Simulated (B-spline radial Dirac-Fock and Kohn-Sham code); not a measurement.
Photoabsorption cross section of Th²⁺ by shell

System: the Th²⁺ ion, configuration 1s2 2s2 2p6 3s2 3p6 3d10 4s2 4p6 4d10 4f14 5s2 5p6 5d10 5f1 6s2 6p6 6d1.

Level of theory: a relativistic central-field model (Hartree-Slater potential of the initial state, Latter tail, multipole expansion of the photon field, Dirac-Fock thresholds); a radial finite-basis atomic code.

Computed thresholds (eV): K 109660.1, L1 20495.0, L2 19710.1, L3 16317.5, M1 5208.4, M2 4854.7, M3 4070.6, M4 3510.0, M5 3351.4, N1 1353.2, N2 1194.5, N3 990.7, N4 735.9, N5 698.3, N6 361.9, N7 352.6, O1 315.4, O2 252.9, O3 206.8, O4 112.3, O5 105.4, O6 17.29, O7 16.82, P1 63.85, P2 44.24, P3 36.35, P4 16.82, P5 16.47.

```
photon energy (eV)  total (b)  K (%)  L (%)  M (%)  N (%)  O (%)  P (%)
              29.5  4.426e+06      –      –      –      –   64.8   35.2
              29.8  4.408e+06      –      –      –      –   65.5   34.5
              42.4  5.907e+06      –      –      –      –   49.9   50.1
              62.8  3.533e+06      –      –      –      –   48.6   51.4
              65.3  3.341e+06      –      –      –      –   47.4   52.6
              84.2  1.670e+06      –      –      –      –   48.5   51.5
               120  6.078e+06      –      –      –      –   94.1    5.9
               121  5.881e+06      –      –      –      –   94.0    6.0
               227     743400      –      –      –      –   84.1   15.9
               257     752700      –      –      –      –   86.8   13.2
               436  3.335e+06      –      –      –   84.4   14.1    1.5
               665  3.795e+06      –      –      –   90.2    9.0    0.8
               813  3.352e+06      –      –      –   91.1    8.3    0.7
               862  3.059e+06      –      –      –   90.9    8.4    0.7
               869  3.020e+06      –      –      –   90.9    8.5    0.7
              2170     564500      –      –      –   87.8   11.3    0.9
              3960     490500      –      –   70.4   25.1    4.1    0.4
              5680     260100      –      –   76.4   19.6    3.6    0.4
              9270      76750      –      –   76.1   19.6    3.9    0.5
             16000      18850      –      –   75.6   19.6    4.2    0.6
             20800      36580      –   74.0   19.6    5.1    1.1    0.2
             26400      19940      –   74.6   19.1    5.0    1.1    0.2
             33300      10910      –   75.0   18.8    4.9    1.1    0.2
```

Run: 9.1 s of CPU time on 1 thread of Neoverse-N1 (shared host), peak memory 0.47 GiB.
